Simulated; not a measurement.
# Energy profile

The step: C₂H₇BOS ([CH3][O][B]([CH3])[SH]) → C₂H₅BO ([CH3][B]1[CH2][O]1) + H₂S; bonds formed: B1–C4, S2–H5; bonds broken: B1–S2, C4–H5 (atoms numbered as in the saddle structure below).

```json
{"atom": "B1", "x (Å)": "-0.1492", "y (Å)": "0.0084", "z (Å)": "-0.2551"}
{"atom": "S2", "x (Å)": "1.8172", "y (Å)": "-0.5370", "z (Å)": "-0.8590"}
{"atom": "O3", "x (Å)": "-0.5196", "y (Å)": "1.2889", "z (Å)": "-0.6374"}
{"atom": "C4", "x (Å)": "0.0045", "y (Å)": "1.2905", "z (Å)": "0.6998"}
{"atom": "H5", "x (Å)": "1.2107", "y (Å)": "0.1269", "z (Å)": "0.3906"}
{"atom": "C6", "x (Å)": "-0.9853", "y (Å)": "-1.3053", "z (Å)": "-0.0989"}
{"atom": "H7", "x (Å)": "2.1115", "y (Å)": "0.6770", "z (Å)": "-1.3544"}
{"atom": "H8", "x (Å)": "-0.7432", "y (Å)": "1.4009", "z (Å)": "1.4847"}
{"atom": "H9", "x (Å)": "0.8683", "y (Å)": "1.9446", "z (Å)": "0.8207"}
{"atom": "H10", "x (Å)": "-1.2349", "y (Å)": "-1.7241", "z (Å)": "-1.0779"}
{"atom": "H11", "x (Å)": "-0.4568", "y (Å)": "-2.0788", "z (Å)": "0.4644"}
{"atom": "H12", "x (Å)": "-1.9230", "y (Å)": "-1.0921", "z (Å)": "0.4226"}
```

Electronic energies by CCSD(T) at an estimated basis limit (MP2 extrapolated from triple and quadruple zeta, plus CCSD(T) − MP2 in triple zeta), on PBE0-D4/def2-TZVP structures; C$_{2}$H$_{7}$BOS, closed shell; no counterpoise correction. Program: an electronic-structure code. Basis: def2-TZVPP and def2-QZVPP. Cores are frozen in the correlated methods. Extrapolation: Hartree–Fock as exp(−7.88 √X), correlation as X^−2.97.

Question: Give the profile in kJ/mol, counted from the start structure. (An estimate is asked for; the value comes from the calculation.)

Answer: The calculation gives:
```csv
point,kJ/mol
start structure,0.0
saddle,303.7
end structure,212.2
"separated: C$_{2}$H$_{5}$BO (linked as [CH3][B]1[CH2][O]1; B1, O3, C4, C6, H8, H9, H10, H11, H12; singlet) + H$_{2}$S (S2, H5, H7; singlet)",223.9
```

The T1 diagnostic stays at or below 0.015.

For scale, one of the runs: CCSD(T)/def2-TZVPP, 264 basis functions, launched by `dft run in.yaml --threads 8 --pin off --events-out ev --progress --plain --max-ram 19148MiB`. Hardware: 8 CPU threads of an Arm Neoverse V1, shared host. Wall time 92 s; peak host memory 6.6 GiB.
